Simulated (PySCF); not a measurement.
Harmonic spectrum computed at PBE0 in the def2-TZVPD basis family (core potentials from Rb on, PySCF, no spin–orbit coupling):

| symmetry | ω (cm⁻¹) | IR (km/mol) |
| --- | --- | --- |
| a1 | 129 | 5.4 |
| b2 | 374 | 93.7 |
| a1 | 375 | 3.9 |

Problem. Which molecule gave it? In each, all ligands are bound to the one heavy central atom.
A. AtS₂⁻ (singlet)
B. AsS₂⁻ (singlet)
C. InS₂⁻ (singlet)
D. SbS₂⁻ (singlet)
E. IS₂⁻ (singlet)

Solution. E. It has C2v symmetry with I–S 2.335 Å (×2).

Cost: 5 timed runs behind this (inputs of 3 atoms) needed 19 s to 1.7 min of wall time each (median 31 s), on 2 to 4 threads of Intel Xeon Platinum 8275CL (Skylake/Cascade Lake), where recorded. Some hosts were shared with other jobs.
